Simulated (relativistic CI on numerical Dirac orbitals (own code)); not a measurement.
Cn LXXXIX: q coefficients and field-shift factors

Computed by Dirac-Coulomb-Breit CI, orbitals from a KLI potential per configuration, derivatives by finite differences, unscaled Slater integrals, QED left out (own radial code, finite nucleus).

Configurations in the expansion (outside the closed core [Ne]): 3s²3p⁶3d⁶, 3s²3p⁵3d⁷, 3s²3p⁴3d⁸, 3s3p⁶3d⁷, 3p⁶3d⁸, 3s²3p⁶3d⁵4s, 3s3p⁵3d⁸, 3s²3p⁶3d⁵4p. Levels of other configurations are missing.

With x = (α/α₀)² − 1 an excitation energy changes as ω = ω₀ + qx; K = 2q/ω₀ is the relative enhancement. Terms are leading LS components, so labels can repeat. The field-shift factor is F = δν/δ⟨r²⟩ for the transition from the lowest level.

Lowest level 3s²3p⁶3d⁶ ³F4.

```tsv
Level	ω₀ (cm⁻¹)	q (cm⁻¹)	K	F (GHz/fm²)
3s²3p⁶3d⁶ ³P2	129994	30830	0.474	1.54
3s²3p⁶3d⁶ ³P0	433645	79560	0.367	33.8
3s²3p⁶3d⁶ ⁵D4	3867854	4.149e+06	2.15	1120
3s²3p⁶3d⁶ ⁵D3	3880637	4.175e+06	2.15	1120
3s²3p⁶3d⁶ ³H6	3937640	4.081e+06	2.07	1120
3s²3p⁶3d⁶ ³G5	3955347	4.111e+06	2.08	1120
3s²3p⁶3d⁶ ⁵D1	3959858	4.194e+06	2.12	1120
3s²3p⁶3d⁶ ³F2	4085053	4.164e+06	2.04	1120
3s²3p⁶3d⁶ ³D3	4100646	4.149e+06	2.02	1120
3s²3p⁶3d⁶ ³P0	4217683	4.162e+06	1.97	1130
3s²3p⁶3d⁶ ¹G4	4300619	4.155e+06	1.93	1140
3s²3p⁶3d⁶ ³F3	4333144	4.175e+06	1.93	1140
3s²3p⁶3d⁶ ³P1	4345012	4.214e+06	1.94	1140
3s²3p⁶3d⁶ ¹D2	4348089	4.193e+06	1.93	1140
3s²3p⁶3d⁶ ⁵D2	7822674	8.353e+06	2.14	2240
3s²3p⁶3d⁶ ⁵D0	7857555	8.36e+06	2.13	2250
3s²3p⁶3d⁶ ³H4	7867183	8.305e+06	2.11	2240
3s²3p⁶3d⁶ ³H5	7913118	8.276e+06	2.09	2240
3s²3p⁶3d⁶ ⁵D3	7917992	8.325e+06	2.1	2240
3s²3p⁶3d⁶ ¹I6	7931198	8.236e+06	2.08	2240
3s²3p⁶3d⁶ ³F3	8037268	8.318e+06	2.07	2250
3s²3p⁶3d⁶ ¹G4	8056231	8.28e+06	2.06	2240
3s²3p⁶3d⁶ ³D1	8057792	8.336e+06	2.07	2240
```

At this charge energies of transitions that change n are usually good to better than 1 %, and those within a shell (Δn = 0) to a few per cent.
